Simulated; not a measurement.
The americium ion Am+, configuration [Rn] 5f6 6d1 7s1 (not the ground configuration). All-electron calculation, scalar-relativistic Kohn-Sham, SCAN, spin-unpolarised, spherical densities, finite nucleus; meta-GGA in the generalised Kohn-Sham scheme; Fermi nuclear charge, rms radius 5.9048 fm. Program: a radial shooting solver on a logarithmic mesh with Libxc functionals.

X-ray form factor f0, the Fourier transform of the density (f0(0) = 94):

sin(theta)/lambda (1/angstrom)  f0 (electrons)
0.05                                    92.659
0.1                                     89.225
0.15                                    84.781
0.2                                     80.070
0.25                                    75.450
0.3                                     71.097
0.4                                     63.464
0.5                                     57.173
0.6                                     51.877
0.8                                     43.352
1                                       36.864
1.25                                    30.625
1.5                                     25.638
2                                       18.524

The run behind this took 0.16 s on one thread (processor not recorded).
